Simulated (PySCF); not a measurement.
# Structure revision by computed shifts

A compound C6H9NO2Si gives the data below (simulated from a calculation) and was assigned the structure `C=C(C#N)C[SiH2]C(=O)OC`.

13C{1H} NMR (computed): δ 177.7 (C), 128.6 (C), 28.5 (CH2, 2C), 23.6 (CH3), 15.1 (CH).

1H NMR (600 MHz, computed): δ 5.58 (m, 1H), 2.59 (m, 1H), 2.23 (s, 3H), 2.17 (m, 2H), 2.05 (m, 2H).

One conformer, gas phase, equivalent nuclei averaged, relativity neglected. GIAO PBE0/pcSseg-1 shieldings; coordinates at the GFN2-xTB level; PySCF.

References, each an isolated molecule treated in the same way: TMS for 1H and 13C.

Q: Compare with the shifts computed for the proposed structure, pairing carbons in order of shift.

A: Atom-mapped SMILES (the numbers label the heavy atoms): `[CH2:1]=[C:2]([C:3]#[N:4])[CH2:5][SiH2:6][C:7](=[O:8])[O:9][CH3:10]`; H(Xn) means a hydrogen on atom n.

| atom | computed for proposal | given list | difference |
| --- | --- | --- | --- |
| C7 | 187.5 | 177.7 | +9.8 |
| C1 | 137.1 | 128.6 | +8.5 |
| C2 | 126.7 | 28.5 | +98.2 |
| C3 | 123.6 | 28.5 | +95.1 |
| C10 | 52.8 | 23.6 | +29.2 |
| C5 | 23.6 | 15.1 | +8.5 |

The rms difference is 57.4 ppm and the largest +98.2 ppm at C2 (fully substituted alkene carbon). The proposal also would give 6 carbon signals, not 5. The carbon types in order of shift don't match either: C, CH2, C, C, CH3, CH2 for the proposal against C, C, CH2, CH2, CH3, CH in the data. The proposal doesn't fit.

Q: Which isomer fits?

A: `O(C(C)=O)[Si@H]1C[C@@H](C#N)C1`.

1. Carbon types of the structure: 2 × C, 1 × CH, 2 × CH2, 1 × CH3, leaving 1 H on heteroatoms.
2. δC 177.7: carbonyl carbon.
3. δC 128.6: nitrile carbon; this is the usual window of a C≡N carbon, which has no attached hydrogen.
4. δC 23.6: methyl carbon α to a carbonyl; α to the electron-withdrawing carbonyl group.
5. δC 15.1: sp3 CH α to a nitrile; aliphatic region, no heteroatom directly attached.

Other isomers checked: C/N=C/[C@@H]([SiH3])C(=C=O)C=O (rms 63.9 ppm).

This is the structure that produced the data.

Shifts are as computed. Against solution values, carbons near 30 ppm lie about +3 ppm off and those near 130 ppm about +5 ppm. Of 1211 compounds with measured shifts, 218 miss one by over three times the rms of a fit or turn the order of signals round; such compounds aren't used in these exercises. Multiplicities follow the n + 1 count of equivalent neighbours, as no J values were calculated; m marks all less simple cases, F and P coupling included.

Cost: 3 timed runs behind this (PBE0/pcSseg-1 NMR shielding; inputs of 19 atoms) took 45 to 89 s of wall time each, on one thread of various Arm Neoverse and Intel Xeon processors. The hosts were shared with other jobs.
